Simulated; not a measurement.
Gas-phase electronic energies from the program, PBE0-D4/def2-TZVP geometries. CBS: MP2 limit from def2 TZ/QZ plus the TZ coupled-cluster correction, frozen cores. Functionals use def2-TZVPP. B3LYP here is the variant with VWN-RPA as its local correlation; programs differ in this. Elements past krypton have def2 core potentials. For Ge, Te outer-core shells are correlated without core-valence functions, which leaves a few kJ/mol of doubt a bond. Scalar relativity is left out up to krypton. Each species was taken in one conformer, which may not be the lowest.

Reaction (ligand exchange at the Al–C bond): `[CH3][AlH][CH2][GeH3]` + `[SiH3][TeH]` → `[CH3][AlH][Te][SiH3]` + `[CH3][GeH3]`

| level | ΔE (kJ/mol) | difference from CCSD(T)/CBS |
| --- | --- | --- |
| B3LYP-D4 | -122.2 | 3.3 |
| ωB97X-V | -121.2 | 4.3 |
| PBE | -122.3 | 3.2 |
| r2SCAN | -124.9 | 0.6 |
| HF/def2-TZVPP | -126.9 | -1.4 |
| MP2/def2-TZVPP | -131.0 | -5.5 |
| SCS-MP2/def2-TZVPP | -126.4 | -0.9 |
| CCSD/def2-TZVPP | -121.6 | 3.9 |
| MP2/def2-QZVPP | -132.2 | -6.7 |
| MP2/CBS(def2) | -133.8 | -8.3 |
| CCSD(T)/CBS | -125.5 | 0 |

Largest T1 diagnostic among the species: 0.011.

The D4 term adds −3.5 kJ/mol with B3LYP and −2.0 kJ/mol with PBE0; it sums over pairs of atoms, weighted by their polarisabilities, and B3LYP, whose exchange is more repulsive, gets the larger term. From PBE to PBE0 (25 % exact exchange), in def2-TZVPP and without D4, ΔE moves by −3.3 kJ/mol.

CCSD(T)/CBS has its own doubt, a few kJ/mol and more with outer-core shells, so smaller differences from it don't rank the levels.

Wall-clock times of runs on species here (6 to 13 atoms): PBE0-D4/def2-TZVPP single point (4 runs), 1.9 to 5.5 s each; wB97X-V/def2-TZVPP single point (4 runs), 6 to 12 s each; MP2/def2-QZVPP single point (4 runs), 9 to 40 s each; CCSD(T)/def2-TZVPP single point (4 runs), 27 s to 4.6 min each. They ran on 2 to 4 threads of Arm Neoverse V1 (where recorded). Some hosts were shared with other jobs. The program was a development build.
